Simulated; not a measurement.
Db+, configuration [Rn] 5f14 6d2 7s2. All-electron calculation, scalar-relativistic Kohn-Sham, LDA (Slater exchange, Perdew-Wang correlation), spin-polarised, spherical densities, finite nucleus; open shells are filled with parallel spins first (spin-orbit coupling, left out, can overturn this in heavy ions); Fermi nuclear charge, rms radius 5.96 fm (estimated from 0.836 A^(1/3) + 0.57 fm). Program: a radial shooting solver on a logarithmic mesh with Libxc functionals.

Unscreened Slater integrals over Kohn-Sham orbitals (cm^-1). They are taken over the spin-up orbitals.

\begin{tabular}{lr}
integral & value \\ \hline
F0(6d,6d) & 87814 \\
F2(6d,6d) & 45813 \\
F4(6d,6d) & 30169 \\
F0(6d,7s) & 75689 \\
G2(6d,7s) & 30028 \\
F0(6d,5f) & 111540 \\
F2(6d,5f) & 31252 \\
F4(6d,5f) & 15384 \\
G1(6d,5f) & 13361 \\
G3(6d,5f) & 10755 \\
G5(6d,5f) & 8311.9 \\
F0(6d,6p) & 104490 \\
F2(6d,6p) & 47982 \\
G1(6d,6p) & 51585 \\
G3(6d,6p) & 32158 \\
F0(7s,7s) & 68999 \\
F0(7s,5f) & 87707 \\
G3(7s,5f) & 4170.0 \\
F0(7s,6p) & 83894 \\
G1(7s,6p) & 9605.4 \\
F0(5f,5f) & 221390 \\
F2(5f,5f) & 110750 \\
F4(5f,5f) & 72858 \\
F6(5f,5f) & 53736 \\
F0(5f,6p) & 162770 \\
F2(5f,6p) & 67562 \\
G2(5f,6p) & 38484 \\
G4(5f,6p) & 29243 \\
F0(6p,6p) & 140100 \\
F2(6p,6p) & 76561 \\
\end{tabular}

Derived for the open shells (J is the average intra-shell exchange parameter used in DFT+U). 6d: Racah B = F2/49 - 5 F4/441 = 592.9 cm^-1, C = 35 F4/441 = 2394 cm^-1, C/B = 4.04, F4/F2 = 0.659, J = (F2 + F4)/14 = 5427 cm^-1.

The calculation behind this took 0.48 s (wall time) on one thread (processor not recorded).
